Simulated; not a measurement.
Reactions of `[NH2][GaH2]`.

Calculated with an electronic-structure code (gas phase, PBE0-D4/def2-TZVP geometries, no zero-point term in ΔE). CBS: MP2 limit from def2 TZ/QZ plus the TZ coupled-cluster correction, frozen cores. This one scheme is used for every species. Functionals use def2-TZVPP. For Br, Ga outer-core shells are correlated without core-valence functions, which leaves a few kJ/mol of doubt a bond. Scalar relativity is left out up to krypton. Each species was taken in one conformer, which may not be the lowest.

```csv
reaction,ωB97M-V (eV),MP2/CBS(def2) (eV),PBE-D4 (eV),ωB97X-V (eV)
`[NH2][GaH2]` + `[OH][AlH2]` → `[AlH2][O][GaH2]` + NH₃,-0.29,-0.27,-0.25,-0.31
`[NH2][GaH2]` + HBr → `[GaH2][Br]` + NH₃,-0.92,-0.89,-0.89,-0.91
`[NH2][GaH2]` + `CC(F)OC=N` → `C[CH](F)[GaH][NH2]` + `N=CO`,-0.07,-0.20,-0.16,-0.04
`[NH2][GaH2]` + `C[SiH3]` → `[SiH3][CH2][GaH2]` + NH₃,0.57,0.55,0.55,0.59
```

Give the CCSD(T)/CBS values in the same order. (An estimate is asked.)

Computed: -0.27, -0.88, -0.15, 0.55 eV.

Largest T1 diagnostic: 0.015, for `[AlH2][O][GaH2]`.

Wall times of runs on species here (2 to 12 atoms): PBE0-D4/def2-TZVPP single point (11 runs), 0.45 to 4.6 s each; PBE0-D4/def2-TZVP vibrational analysis (9 runs), 3.5 s to 3.2 min each. They ran on 2 to 4 threads of various AMD EPYC and Arm Neoverse processors (where recorded). Some hosts were shared, and the program was a development build.
